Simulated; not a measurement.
Question: Spin polarisation of the 4p1 shell in neutral gallium. Start: [Ar] 3d10 4s2 4p(up 0.5, down 0.5); electrons of 4p are moved from spin down to spin up, other shells keep equal spins. Calculated with a radial shooting solver on a logarithmic mesh with Libxc functionals: non-relativistic Kohn-Sham, PBEsol, spin-polarised, spherical densities, point nucleus. Estimate the energy gained and the exchange splitting at a moment of 1 Bohr magnetons.

Answer: At moment 1 the spin-polarisation energy is -0.193 eV and the 4p exchange splitting 0.789 eV, that is 0.789 eV per Bohr magneton; E = -I m^2/4 would give I = 0.773 eV.

Run times: two timed runs behind this needed 0.23 s of wall time each, on one thread (processor not recorded).
